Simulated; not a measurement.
Species: the radium ion Ra4+. Configuration: [Hg] 6p4 (the NIST ground configuration). Calculated with a radial shooting solver on a logarithmic mesh with Libxc functionals: Dirac Kohn-Sham, LDA (Slater exchange, Perdew-Wang correlation), spin-unpolarised, spherical densities, point nucleus; open shells are shared between the two j in proportion to 2j + 1; speed of light set to 274.072 atomic units (2 times the physical value, a model run).

Normalised radial functions P(r) = r R(r) (large component), r in bohr:

| r | 5d3/2 | 6p1/2 |
|---|---|---|
| 0.001032 | 0.0000 | 0.0016 |
| 0.001387 | 0.0000 | 0.0025 |
| 0.001865 | 0.0001 | 0.0040 |
| 0.002487 | 0.0002 | 0.0062 |
| 0.003344 | 0.0004 | 0.0100 |
| 0.004496 | 0.0009 | 0.0159 |
| 0.006044 | 0.0019 | 0.0253 |
| 0.008126 | 0.0042 | 0.0395 |
| 0.01093 | 0.0092 | 0.0601 |
| 0.01469 | 0.0196 | 0.0875 |
| 0.01975 | 0.0404 | 0.1194 |
| 0.02655 | 0.0794 | 0.1473 |
| 0.03541 | 0.1439 | 0.1539 |
| 0.04761 | 0.2428 | 0.1154 |
| 0.06402 | 0.3605 | 0.0145 |
| 0.08607 | 0.4417 | -0.1258 |
| 0.1157 | 0.3847 | -0.2159 |
| 0.1556 | 0.1022 | -0.1382 |
| 0.2092 | -0.3397 | 0.1102 |
| 0.2812 | -0.6344 | 0.3041 |
| 0.3781 | -0.4317 | 0.1647 |
| 0.5043 | 0.2371 | -0.2340 |
| 0.678 | 0.9462 | -0.4647 |
| 0.9115 | 1.1689 | -0.1629 |
| 1.226 | 0.8670 | 0.4537 |
| 1.648 | 0.4157 | 0.8426 |
| 2.215 | 0.1243 | 0.7442 |
| 2.978 | 0.0207 | 0.3811 |
| 4.004 | 0.0016 | 0.1074 |
| 5.384 | 0.0000 | 0.0145 |

5d3/2: eigenvalue -111.72 eV, 2 radial nodes at r = 0.167, 0.461 bohr, <r> = 0.979 bohr, 90 % of the charge inside 1.43 bohr. 6p1/2: eigenvalue -50.429 eV, 4 radial nodes at r = 0.0661, 0.186, 0.429, 0.990 bohr, <r> = 1.95 bohr, 90 % of the charge inside 2.76 bohr.

The run behind this took 0.22 s of wall time on one thread (processor not recorded).
